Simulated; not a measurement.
One start relaxed at several levels (unnamed code in def2-TZVP; correlated levels with the program's default frozen cores; the program runs unrestricted): [ZnH2]+, multiplicity 2.

```xyz
3

Zn     0.0148     0.0222    -0.0199
H      0.2713    -1.4973     0.1066
H     -0.2861     1.4750    -0.0866
```
Charge +1, spin multiplicity 2.

CCSD(T) started from a stationary point reached with PBE0/def2-TZVP. The start has about D∞h symmetry, which a relaxation tends to keep; saddle points are then followed down their imaginary modes, and whether a run stops on one can hang on numerical noise. Bonds are judged by distance (1.2 times the sum of covalent radii, 1.32 for bridging hydrogen, 1.5 where pieces are held stiffly; atoms across a flat four-ring of two O, N, S or halogen bridges, and doubly bridged s-block atoms, are not joined).

The multiplicity alone is fixed; the levels may sit in different spatial states.

```
level                     first stationary point  lowering from it (kcal/mol)         final structure  point group  Zn–H bonds (Å)  lowest mode (cm⁻¹)  rough cost (core-s, shared machine)
------------  ----------------------------------  ---------------------------  ----------------------  -----------  --------------  ------------------  -----------------------------------
PBE                                      minimum                          0.0      same bonds, linear          D∞h           1.655                  70                                   20
r2SCAN                                   minimum                          0.0  same bonds, bent, 146°          C2v           1.633                 165                                   40
B3LYP (VWN5)                             minimum                          0.0      same bonds, linear          D∞h           1.657                 117                                   20
PBE0                                     minimum                          0.0      same bonds, linear          D∞h  1.656 to 1.657                  92                                   20
CCSD(T)       saddle of order 2, 129i, 128i cm⁻¹                          0.1                     ___          C2v             ___                 ___      1000 (from a pre-relaxed start)
```

**Question.** Estimate the withheld CCSD(T) entries.

**Answer.** 
- CCSD(T), final structure: same bonds, bent, 152°
- CCSD(T), Zn–H bonds (Å): 1.660
- CCSD(T), lowest mode (cm⁻¹): 150

No other multiplicity that converged ends lower.
PBE: At the end point <S²> = 0.77.
r2SCAN, PBE0: At the end point <S²> = 0.79.
B3LYP (VWN5): At the end point <S²> = 0.78.
CCSD(T): <S²> of the reference determinant is 0.91 against 0.75 for a pure state.
CCSD(T): Frozen core orbitals: 5, fewer than the noble-gas cores hold.
